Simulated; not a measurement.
All-electron atom: Cl4+ in [He] 2s2 2p4 3s2 3p3 (not the ground configuration). Calculated with a radial shooting solver on a logarithmic mesh with Libxc functionals: scalar-relativistic Kohn-Sham, revPBE, spin-polarised, spherical densities, finite nucleus; open shells are filled with parallel spins first; Fermi nuclear charge, rms radius 3.3654 fm.

Normalised radial functions P(r) = r R(r), r in bohr:

```
   r/bohr * 3s up (the largest magnitude, 1.02, reaches the edge; | marks zero)
 0.003336                             |*
 0.004207                             | *
 0.005305                             | *
  0.00669                             |  *
 0.008437                             |  *
  0.01073                             |   *
  0.01353                             |    *
  0.01706                             |    *
  0.02151                             |     *
  0.02713                             |      *
  0.03449                             |       *
  0.04349                             |       *
  0.05485                             |       *
  0.06917                             |      *
  0.08724                             |    *
   0.1109                             |*
   0.1399                          *  |
   0.1764                     *       |
   0.2224                 *           |
   0.2828               *             |
   0.3566                *            |
   0.4497                       *     |
   0.5672                             |   *
   0.7153                             |               *
   0.9093                             |                        *
    1.147                             |                          *
    1.446                             |                      *
    1.824                             |              *
      2.3                             |      *
    2.924                             | *
    3.687                             |*
     4.65                             *
```

3s up: eigenvalue -86.239 eV, 2 radial nodes at r = 0.120, 0.521 bohr, <r> = 1.23 bohr, 90 % of the charge inside 1.81 bohr.

Time and hardware: the calculation behind this needed 0.13 s of wall time on one thread (processor not recorded).
